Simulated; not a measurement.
`N=[C]([AlH2])[SiH3]` + `NC(O)=S` → `NC(=S)[O][AlH2]` + `N=C[SiH3]`  (ligand exchange at the Al–C bond)

Computed with an electronic-structure code on PBE0-D4/def2-TZVP structures; ΔE is electronic, products minus reactants. CCSD(T)/CBS adds triple-zeta CCSD(T) − MP2 to the extrapolated MP2 energy (def2 sets, frozen cores). Functionals use def2-TZVPP. B3LYP here is the variant with VWN-RPA as its local correlation; programs differ in this. One conformer a species, not always the lowest.

```json
{"level": "PBE-D4", "ΔE (kJ/mol)": "-103.6"}
{"level": "PBE0-D4", "ΔE (kJ/mol)": "-108.3"}
{"level": "B2PLYP", "ΔE (kJ/mol)": "-120.8"}
{"level": "r2SCAN", "ΔE (kJ/mol)": "-115.7"}
{"level": "B3LYP", "ΔE (kJ/mol)": "-120.3"}
{"level": "SCS-MP2/def2-TZVPP", "ΔE (kJ/mol)": "-121.3"}
{"level": "CCSD(T)/def2-TZVPP", "ΔE (kJ/mol)": "-117.0"}
{"level": "MP2/def2-QZVPP", "ΔE (kJ/mol)": "-119.4"}
```

Question: What does CCSD(T)/CBS give? (Best estimate.)

Answer: The calculation gave: -117.5 kJ/mol. The listed levels differ from it by 13.9, 9.2, -3.3, 1.8, -2.8, -3.8, 0.5, -1.9 kJ/mol.

Largest T1 diagnostic among the species: 0.017.

From PBE to PBE0 (25 % exact exchange), in def2-TZVPP and without D4, ΔE moves by −4.6 kJ/mol. In def2-TZVPP, CCSD(T) changes the Hartree–Fock value by +16.0 kJ/mol (the triples alone add +3.3 kJ/mol) and MP2 changes it by +14.7 kJ/mol.

CCSD(T)/CBS has its own doubt, a few kJ/mol and more with outer-core shells, so smaller differences from it don't rank the levels.

Wall times of runs on species here (7 to 10 atoms): PBE-D4/def2-TZVPP single point (4 runs), 1.6 to 3 s each on 2 to 4 threads; MP2/def2-QZVPP single point (4 runs), 11 to 22 s each on 2 to 4 threads; PBE0-D4/def2-TZVP relaxation (4 runs), 23 to 48 s each on 2 to 4 threads; PBE0-D4/def2-TZVP vibrational analysis (3 runs), 52 s to 2.3 min each on 2 threads. They ran on Arm Neoverse V1 or Arm Neoverse V2. The hosts were shared, and the program was a development build.
